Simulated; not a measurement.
`CO[SiH2][AlH2]` + `[NH2][AlH2]` → `[AlH2][NH][AlH2]` + `CO[SiH3]`  (cleavage of the Al–Si bond)

Isolated molecules relaxed with PBE0-D4/def2-TZVP; ΔE leaves out vibrations. CCSD(T)/CBS is the MP2 limit (def2-TZVPP, def2-QZVPP) plus CCSD(T) − MP2 in def2-TZVPP, frozen cores. This one scheme is used for every species. One conformer a species, not always the lowest.

```csv
species,CCSD(T)/CBS(def2) energy (Eh)
`CO[SiH2][AlH2]`,-648.52635
`[NH2][AlH2]`,-299.14566
`[AlH2][NH][AlH2]`,-541.78272
`CO[SiH3]`,-405.93001
```

(1) Work out ΔE.

Largest T1 diagnostic among the species: 0.012.

Results:

(1) ΔE = (-541.78272) + (-405.93001) − (-648.52635) − (-299.14566) = -0.04072 Eh = -106.9 kJ/mol.

From PBE to PBE0 (25 % exact exchange), in def2-TZVPP and without D4, ΔE moves by −4.8 kJ/mol. Leaving LDA and LC-ωPBE aside and taking each functional with its dispersion term where it has one, the values, not all of them listed here, spread over 23.3 kJ/mol, from B2PLYP to PBE-D4. LDA lies −3.8 kJ/mol from PBE without D4. At CCSD(T), def2-SVP lies −8.3 kJ/mol from the extrapolated value and def2-TZVPP −1.7 kJ/mol.

Wall-clock times of runs on species here (6 to 11 atoms): CCSD(T)/def2-SVP single point (4 runs), 0.87 to 4.5 s each; CCSD(T)/def2-QZVPP single point, 77 s. They ran on 2 threads of Arm Neoverse V1 or Intel Xeon at 2.8 GHz (where recorded). Some hosts were shared with other jobs. The program was a development build.
